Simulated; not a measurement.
`[SiH3][SnH]([Cl])[Cl]` + `CS[Si]O` → `CS[Si]O[SiH3]` + `[Cl][SnH2][Cl]`  (cleavage of the Si–Sn bond)

Gas-phase electronic energies from the program, PBE0-D4/def2-TZVP geometries. CCSD(T)/CBS adds triple-zeta CCSD(T) − MP2 to the extrapolated MP2 energy (def2 sets, frozen cores). This one scheme is used for every species. Functionals use def2-TZVPP. B3LYP here is the variant with VWN-RPA as its local correlation; programs differ in this. def2 core potentials past Kr. For Sn outer-core shells are correlated without core-valence functions, which leaves a few kJ/mol of doubt a bond. One conformer a species, not always the lowest.

`[SiH3][SnH]([Cl])[Cl]`:

Z-matrix (Å, degrees):
```
Si
Sn 1 2.561
H 1 1.483 2 108.5
H 1 1.483 2 108.5 3 -120.1
H 1 1.481 2 107.1 3 119.9
Cl 2 2.332 1 107.6 3 -62.9
Cl 2 2.332 1 107.6 3 -176.4
H 2 1.703 1 123.2 3 60.3
```

`CS[Si]O`:

```xyz
8

C    -0.754    1.110    0.775
S    -0.322   -0.618    0.440
Si    1.042   -0.337   -1.192
O     1.462   -1.896   -1.529
H    -0.474    1.357    1.798
H    -1.827    1.241    0.649
H    -0.227    1.777    0.088
H     1.101   -2.634   -1.030
```

`CS[Si]O[SiH3]`:

Cartesian coordinates in Å:
```
C -1.797 1.330 -0.014
S -1.893 0.499 1.593
Si -0.224 -0.827 1.772
O 0.554 -0.591 0.331
Si 1.884 -1.115 -0.486
H -0.910 1.004 -0.554
H -1.755 2.405 0.152
H -2.690 1.087 -0.587
H 1.444 -1.744 -1.755
H 2.638 -2.102 0.329
H 2.748 0.054 -0.782
```

`[Cl][SnH2][Cl]`:

Z-matrix (Å, degrees):
```
Sn
Cl 1 2.316
Cl 1 2.316 2 106.5
H 1 1.695 2 107.8 3 -115.4
H 1 1.695 2 107.8 3 115.4
```

```
         level  ΔE (kJ/mol)
     r2SCAN-D4        -50.6
      B3LYP-D4        -55.8
       ωB97M-V        -56.0
        B2PLYP        -58.5
           PBE        -33.2
         B3LYP        -54.5
 MP2/CBS(def2)        -52.2
CCSD/CBS(def2)        -55.2
```

Problem. What does CCSD(T)/CBS give? (Best estimate.)

Solution. Computed: -52.9 kJ/mol. The listed levels differ from it by 2.3, -2.9, -3.1, -5.6, 19.7, -1.6, 0.7, -2.3 kJ/mol.

Largest T1 diagnostic among the species: 0.014.

In def2-TZVPP, CCSD(T) changes the Hartree–Fock value by +19.6 kJ/mol (the triples alone add +2.3 kJ/mol) and MP2 changes it by +20.3 kJ/mol. From PBE to PBE0 (25 % exact exchange), in def2-TZVPP and without D4, ΔE moves by −7.2 kJ/mol.

CCSD(T)/CBS has its own doubt, a few kJ/mol and more with outer-core shells, so smaller differences from it don't rank the levels.

Wall times of runs on species here (5 to 11 atoms): PBE0-D4/def2-TZVPP single point (4 runs), 2.1 to 3.1 s each on 2 to 4 threads; r2SCAN-D4/def2-TZVPP single point (4 runs), 3.1 to 4.7 s each on 2 to 4 threads; B97M-V/def2-TZVPP single point (3 runs), 5.5 to 8.5 s each on 2 to 4 threads; wB97M-V/def2-TZVPP single point (4 runs), 8 to 12 s each on 2 to 4 threads; CCSD(T)/def2-TZVPP single point (4 runs), 11 s to 2 min each on 2 to 4 threads, plus one NVIDIA H100 GPU for one of the runs; PBE0-D4/def2-TZVP vibrational analysis (3 runs), 22 s to 2.1 min each on 2 to 4 threads. They ran on various AMD EPYC, Arm Neoverse and Intel Xeon processors (where recorded). Some hosts and some GPUs were shared with other jobs. The program was a development build.
